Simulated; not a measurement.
The numbers below are computed, except where a source is named.
Ionisation ladder of rhenium, from Re44+ to Re65+. Each ion is in the ground configuration listed by NIST, and IE = E(next ion) - E(this ion). Level of theory: scalar-relativistic Kohn-Sham, PBE, spin-polarised, spherical densities, finite nucleus; open shells are filled with parallel spins first (spin-orbit coupling, left out, can overturn this in heavy ions); Fermi nuclear charge, rms radius 5.3698 fm (a radial shooting solver on a logarithmic mesh with Libxc functionals).

| species | configuration | E (hartree) | IE, Delta-SCF (eV) | -e(HOMO) (eV) | HOMO | <r> HOMO (bohr) | IE, NIST (eV) | kind | error (eV) |
|---|---|---|---|---|---|---|---|---|---|
| Re44+ | [Ar] 3d10 4s2 4p1 | -15379.4167 | 2230.8 | 2204.7 | 4p up | 0.396 | 2302 | theory | -71.2 |
| Re45+ | [Ar] 3d10 4s2 | -15297.4349 | 2463.7 | 2436.8 | 4s | 0.385 | 2450 | theory | +13.7 |
| Re46+ | [Ar] 3d10 4s1 | -15206.8947 | 2526.4 | 2499.1 | 4s up | 0.383 | 2514.5 | semi-emp. | +11.9 |
| Re47+ | [Ar] 3d10 | -15114.0528 | 4240.9 | 4179.0 | 3d | 0.173 | 4214 | exp. | +26.9 |
| Re48+ | [Ar] 3d9 | -14958.2024 | 4369.7 | 4307.3 | 3d down | 0.172 | 4335 | theory | +34.7 |
| Re49+ | [Ar] 3d8 | -14797.6195 | 4499.5 | 4436.6 | 3d down | 0.171 | 4468 | theory | +31.5 |
| Re50+ | [Ar] 3d7 | -14632.2677 | 4630.1 | 4566.9 | 3d down | 0.170 | 4609 | theory | +21.1 |
| Re51+ | [Ar] 3d6 | -14462.1162 | 4761.3 | 4697.9 | 3d down | 0.168 | 4745 | theory | +16.3 |
| Re52+ | [Ar] 3d5 | -14287.1417 | 4931.5 | 4865.7 | 3d up | 0.167 | 4877 | theory | +54.5 |
| Re53+ | [Ar] 3d4 | -14105.9109 | 5068.4 | 5002.0 | 3d up | 0.166 | 5099 | theory | -30.6 |
| Re54+ | [Ar] 3d3 | -13919.6523 | 5206.1 | 5139.4 | 3d up | 0.164 | 5236 | theory | -29.9 |
| Re55+ | [Ar] 3d2 | -13728.3314 | 5344.6 | 5277.5 | 3d up | 0.163 | 5388 | theory | -43.4 |
| Re56+ | [Ar] 3d1 | -13531.9191 | 5483.8 | 5416.4 | 3d up | 0.162 | 5528 | theory | -44.2 |
| Re57+ | [Ar] | -13330.3950 | 6033.9 | 5975.9 | 3p | 0.182 | 5919 | theory | +114.9 |
| Re58+ | [Ne] 3s2 3p5 | -13108.6531 | 6156.1 | 6098.5 | 3p down | 0.181 | 6042 | theory | +114.1 |
| Re59+ | [Ne] 3s2 3p4 | -12882.4223 | 6276.3 | 6219.7 | 3p down | 0.180 | 6176 | theory | +100.3 |
| Re60+ | [Ne] 3s2 3p3 | -12651.7739 | 6435.5 | 6375.6 | 3p up | 0.179 | 6300 | theory | +135.5 |
| Re61+ | [Ne] 3s2 3p2 | -12415.2751 | 6560.4 | 6501.0 | 3p up | 0.178 | 6810 | theory | -249.6 |
| Re62+ | [Ne] 3s2 3p1 | -12174.1845 | 6683.3 | 6625.0 | 3p up | 0.178 | 6952 | theory | -268.7 |
| Re63+ | [Ne] 3s2 | -11928.5771 | 7253.8 | 7198.8 | 3s | 0.180 | 7230 | theory | +23.8 |
| Re64+ | [Ne] 3s1 | -11662.0054 | 7389.1 | 7333.5 | 3s up | 0.180 | 7366 | theory | +23.1 |
| Re65+ | [Ne] | -11390.4611 | 16519.8 | 16359.3 | 2p | 0.0670 | 16080 | theory | +439.8 |

Reference values: NIST Atomic Spectra Database (exp. = measured, semi-emp. = semi-empirical, theory = theoretical value adopted there). The ionisation energy per charge of the ion left behind rises most, in proportion, at Re65+ ([Ne]), from 113.68 to 250.30 eV. Open shells are spherical and high-spin; term and fine-structure splittings are not resolved. Spin-orbit splitting is averaged out at the scalar-relativistic level.

Run times: 23 timed runs behind this needed 0.07 to 0.17 s of wall time each (median 0.11 s), on one thread (processor not recorded).
